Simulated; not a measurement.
Isolated molecules relaxed with PBE0-D4/def2-TZVP; ΔE leaves out vibrations. CBS: MP2 limit from def2 TZ/QZ plus the TZ coupled-cluster correction, frozen cores. Functionals use def2-TZVPP. B3LYP here is the variant with VWN-RPA as its local correlation; programs differ in this. Scalar relativity is left out up to krypton. One conformer a species, not always the lowest.

Reaction (redistribution): `C[S][Zn][OH]` + `COBCl` → `C[O][Zn][OH]` + `CSBCl`

`C[S][Zn][OH]`:

Cartesian coordinates in Å:
```
C -0.325 1.482 -0.650
S -1.456 0.112 -0.233
Zn -0.100 -1.415 0.432
O 1.013 -2.725 0.875
H -0.956 2.297 -1.006
H 0.228 1.829 0.221
H 0.366 1.208 -1.445
H 1.229 -2.789 1.807
```

`COBCl`:

Z-matrix (Å, degrees):
```
C
O 1 1.416
H 1 1.091 2 108.7
H 1 1.093 2 111.5 3 120.8
H 1 1.091 2 108.6 3 -118.4
B 2 1.334 1 121.8 3 -120.7
Cl 6 1.755 2 118.3 1 -180.0
H 6 1.195 2 122.7 1 0.0
```

`C[O][Zn][OH]`:

Cartesian coordinates in Å:
```
C -0.503 1.467 -0.056
O -0.090 0.448 0.812
Zn 0.313 -1.203 0.341
O 0.625 -2.911 0.021
H -0.693 2.370 0.534
H -1.431 1.223 -0.591
H 0.258 1.721 -0.807
H 1.520 -3.115 -0.254
```

`CSBCl`:

```xyz
8

C    -0.632   -1.096    0.318
S     0.756   -0.054    0.831
B     0.736    1.256   -0.353
Cl    1.936    2.522   -0.234
H    -1.116   -0.671   -0.559
H    -0.259   -2.093    0.086
H    -1.347   -1.161    1.137
H    -0.073    1.298   -1.227
```

| level | ΔE (kcal/mol) |
| --- | --- |
| PBE-D4 | 25.6 |
| PBE0-D4 | 27.4 |
| B3LYP-D4 | 27.7 |
| B3LYP | 28.0 |
| HF/def2-TZVPP | 32.1 |
| SCS-MP2/def2-TZVPP | 26.1 |
| SCS-MP2/def2-QZVPP | 26.6 |
| CCSD/CBS(def2) | 28.1 |

Q: What does CCSD(T)/CBS give? (Estimate.)

A: the program gave: +27.3 kcal/mol. The listed levels differ from it by -1.7, 0.1, 0.4, 0.7, 4.8, -1.2, -0.7, 0.8 kcal/mol.

Largest T1 diagnostic among the species: 0.017.

From PBE to PBE0 (25 % exact exchange), in def2-TZVPP and without D4, ΔE moves by +1.8 kcal/mol. In def2-TZVPP, CCSD(T) changes the Hartree–Fock value by −5.7 kcal/mol (the triples alone add −0.8 kcal/mol) and MP2 changes it by −6.2 kcal/mol.

CCSD(T)/CBS has its own doubt, a few kJ/mol, so smaller differences from it don't rank the levels.

Wall-clock times of runs on species here (8 atoms): PBE-D4/def2-TZVPP single point (4 runs), 1.6 to 2.9 s each on 2 to 4 threads; PBE0-D4/def2-TZVPP single point (4 runs), 1.9 to 3.7 s each on 2 to 4 threads; B3LYP-D4/def2-TZVPP single point (4 runs), 2.8 to 6 s each on 2 to 4 threads; MP2/def2-QZVPP single point (2 runs), 17 to 52 s each on 2 threads; CCSD(T)/def2-TZVPP single point (2 runs), 38 s to 1.8 min each on 2 threads; PBE0-D4/def2-TZVP vibrational analysis (3 runs), 81 s to 2 min each on 2 to 4 threads. They ran on Arm Neoverse V1 or Intel Xeon Platinum 8488C (where recorded). Some hosts were shared, so the times are rough. The program was a development build.
